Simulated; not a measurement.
All-electron atom: Tl II in [Hg] (the NIST ground configuration). All-electron calculation, Dirac Kohn-Sham, LDA (Slater exchange, VWN5 correlation), spin-unpolarised, spherical densities, finite nucleus; Fermi nuclear charge, rms radius 5.4759 fm. Program: a radial shooting solver on a logarithmic mesh with Libxc functionals.

Unscreened Slater integrals over Kohn-Sham orbitals (hartree). Large and small components are both included.

F0(6s1/2,6s1/2): 0.37907
F0(6s1/2,5d5/2): 0.44853
G2(6s1/2,5d5/2): 0.10506
F0(6s1/2,5d3/2): 0.45198
G2(6s1/2,5d3/2): 0.095592
F0(6s1/2,5p3/2): 0.47015
G1(6s1/2,5p3/2): 0.037321
F0(5d5/2,5d5/2): 0.64338
F2(5d5/2,5d5/2): 0.33138
F4(5d5/2,5d5/2): 0.21919
F0(5d5/2,5d3/2): 0.65590
F2(5d5/2,5d3/2): 0.33786
G2(5d5/2,5d3/2): 0.33730
G4(5d5/2,5d3/2): 0.22336
F0(5d5/2,5p3/2): 0.73046
F2(5d5/2,5p3/2): 0.36310
G1(5d5/2,5p3/2): 0.44217
G3(5d5/2,5p3/2): 0.27354
F0(5d3/2,5d3/2): 0.66924
F2(5d3/2,5d3/2): 0.34550
F0(5d3/2,5p3/2): 0.74932
F2(5d3/2,5p3/2): 0.37842
G1(5d3/2,5p3/2): 0.46868
G3(5d3/2,5p3/2): 0.29012
F0(5p3/2,5p3/2): 0.86828
F2(5p3/2,5p3/2): 0.46684

The calculation behind this took 0.26 s on one thread (processor not recorded).
